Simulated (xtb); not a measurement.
The xtb input:
```
$ xtb mol.xyz --gfn 2 --uhf 1 --opt vtight --json

# file mol.xyz
5

C     -0.05421034     0.23532690    -0.71431110
C     -0.02845230     0.26627924     0.81512642
F      1.07897271    -0.36440664    -1.12076051
F     -1.04795390    -0.40444982    -1.09222094
N     -0.03870547     0.28256697     1.98637983
```

What does this run give for the dipole moment, total energy at the end of the optimisation?


```
Property                                          Result
-------------------------------------------  -----------
dipole moment                                     1.33 D
total energy at the end of the optimisation  -16.5457 Eh
```
